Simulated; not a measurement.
The numbers below are computed, except where a source is named.
All-electron atom: Cs+ in [Xe]. Code: a radial shooting solver on a logarithmic mesh with Libxc functionals. Model: scalar-relativistic Kohn-Sham, PBE, spin-polarised, spherical densities, point nucleus.

X-ray form factor f0, the Fourier transform of the density (f0(0) = 54):

| sin(theta)/lambda (1/angstrom) | f0 (electrons) |
|---|---|
| 0.05 | 53.090 |
| 0.1 | 50.655 |
| 0.15 | 47.379 |
| 0.2 | 43.935 |
| 0.25 | 40.733 |
| 0.3 | 37.910 |
| 0.4 | 33.236 |
| 0.5 | 29.379 |
| 0.6 | 26.073 |
| 0.8 | 21.069 |
| 1 | 17.882 |
| 1.25 | 15.151 |
| 1.5 | 12.811 |
| 2 | 8.858 |

Run time: the calculation behind this needed 0.29 s of wall time on one thread (processor not recorded).
